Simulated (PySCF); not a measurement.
Computed with PBE-D3(BJ)/def2-TZVP // r2SCAN-D4/def2-TZVP (PySCF). Gas-phase values, no solvent. Delta-SCF ions had no search for a lower state. 

Reference species (SMILES): `C=CC#[NH+]` (charge +1, multiplicity 1).

| Property | Value |
|---|---|
| HOMO | -13.35 eV |
| LUMO | -8.85 eV |
| S1 oscillator strength | 0.000 |
| vertical ionisation energy (Delta-SCF) | 16.87 eV |

Changed species: `C[CH+]C#N` (not the most basic site) (proton added at C1; the reference has proton added at N4).

**Question.** Predict the effect on the HOMO, LUMO, S1 oscillator strength and vertical ionisation energy (Delta-SCF).

**Answer.** the HOMO decreases by 1.72 eV, to -15.07 eV; the LUMO decreases by 3.36 eV, to -12.21 eV; the S1 oscillator strength is nearly the same; the vertical ionisation energy (Delta-SCF) rises by 2.00 eV, to 18.87 eV.
